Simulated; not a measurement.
A set of 12 reactions (group exchange), with CCSD(T)/CBS values in kJ/mol:

| reaction | ΔE |
| --- | --- |
| `[CH3][AlH][C]#N` + `C[SiH3]` → `[CH3][AlH][SiH2]C` + `C#N` | 82.3 |
| `C=CB[SiH2][SiH3]` + `C=C` → `[SiH3][SiH3]` + `C=CBC=C` | -36.8 |
| `O=CB[TeH]` + `[InH3]` → `[InH2][BH][TeH]` + `C=O` | -15.9 |
| `[CH3][GeH2][TeH]` + `C=C(N)S` → `C=C(N)[TeH]` + `[CH3][GeH2][SH]` | 11.6 |
| `F[SiH2]C1C[SiH2]1` + `B1CO[SiH2]1` → `F[SiH2]B1CO[SiH2]1` + `C1C[SiH2]1` | 36.4 |
| `CC[SiH](F)[SiH3]` + SiH₄ → `F[SiH]([SiH3])C[SiH3]` + CH₄ | -63.0 |
| `C=C(F)S[SiH3]` + `CCO` → `C=C(F)C(C)O` + `[SiH3]S` | -32.4 |
| `OBCO` + `S[SiH2]Cl` → `OC[SiH](S)Cl` + `BO` | 13.4 |
| `BS[SiH2][SiH2]C` + `[AlH3]` → `C[SiH2][SiH2][AlH2]` + `BS` | 36.8 |
| `CCC(O)CC` + `CCC` → `CCCCC(O)CC` + CH₄ | -8.0 |
| `O[CH2][SnH]([F])[Cl]` + CH₄ → `C[CH2][SnH]([F])[Cl]` + H₂O | -67.9 |
| CH₃OH + `CCI` → `CC(C)I` + H₂O | -70.4 |

Isolated molecules relaxed with PBE0-D4/def2-TZVP; ΔE leaves out vibrations. CBS: MP2 limit from def2 TZ/QZ plus the TZ coupled-cluster correction, frozen cores. This one scheme is used for every species. Functionals use def2-TZVPP. B3LYP here is the variant with VWN-RPA as its local correlation; programs differ in this. def2 core potentials past Kr. For Ge, I, In, Sn, Te outer-core shells are correlated without core-valence functions, which leaves a few kJ/mol of doubt a bond. Scalar relativity is left out up to krypton. Each species was taken in one conformer, which may not be the lowest.

(1) Give the mean, mean absolute and largest difference (level minus CCSD(T)/CBS, kJ/mol) for: r2SCAN-D4, B3LYP-D4, ωB97M-V, B2PLYP, r2SCAN, PBE0, HF/def2-TZVPP, MP2/def2-TZVPP, SCS-MP2/def2-TZVPP, MP2/def2-QZVPP, SCS-MP2/def2-QZVPP, HF/CBS(def2), MP2/CBS(def2), CCSD/CBS(def2). (Estimate.)

The largest T1 diagnostic in the set is 0.017, for `O=CB[TeH]` (customary mark 0.02).

CCSD(T)/CBS is a level of theory with its own doubt, and the functionals carry their triple-zeta basis error, so these figures describe this set and don't rank the functionals.

Results:

(1) The program gave:
```
             level  mean  mean absolute  largest
         r2SCAN-D4   2.7            5.6     13.3
          B3LYP-D4   4.0            5.4     14.7
           ωB97M-V   3.6            4.3     12.3
            B2PLYP   4.1            5.8     12.6
            r2SCAN   3.2            6.0     13.1
              PBE0   2.6            8.3    -13.4
     HF/def2-TZVPP   8.5           11.9     26.7
    MP2/def2-TZVPP   0.1            3.9      8.2
SCS-MP2/def2-TZVPP   2.2            4.2     10.2
    MP2/def2-QZVPP   0.0            4.9     10.4
SCS-MP2/def2-QZVPP   2.1            3.8     10.3
      HF/CBS(def2)   8.6           12.0     26.6
     MP2/CBS(def2)   0.0            5.5     11.8
    CCSD/CBS(def2)   0.8            1.4      3.0
```

Wall-clock times of runs on species here (3 to 24 atoms): PBE0-D4/def2-TZVPP single point (45 runs), 0.2 to 5.5 s each on 2 to 4 threads, plus one NVIDIA H100 GPU for 3 of the runs; r2SCAN-D4/def2-TZVPP single point (45 runs), 0.45 to 10 s each on 2 to 4 threads, plus one NVIDIA H100 GPU for 3 of the runs; CCSD(T)/def2-QZVPP single point (13 runs), 1.4 to 87 s each on 2 threads, plus one NVIDIA H100 GPU for 3 of the runs; wB97M-V/def2-TZVPP single point (45 runs), 0.55 to 22 s each on 2 to 4 threads, plus one NVIDIA H100 GPU for 3 of the runs; MP2/def2-QZVPP single point (31 runs), 3.7 to 47 s each on 2 to 4 threads, plus one NVIDIA H100 GPU for 4 of the runs; PBE0-D4/def2-TZVP vibrational analysis (31 runs), 0.8 s to 4.4 min each on 2 to 4 threads. They ran on various AMD EPYC, Arm Neoverse and Intel Xeon processors (where recorded). Some hosts and some GPUs were shared, so the times are rough. The program was a development build.
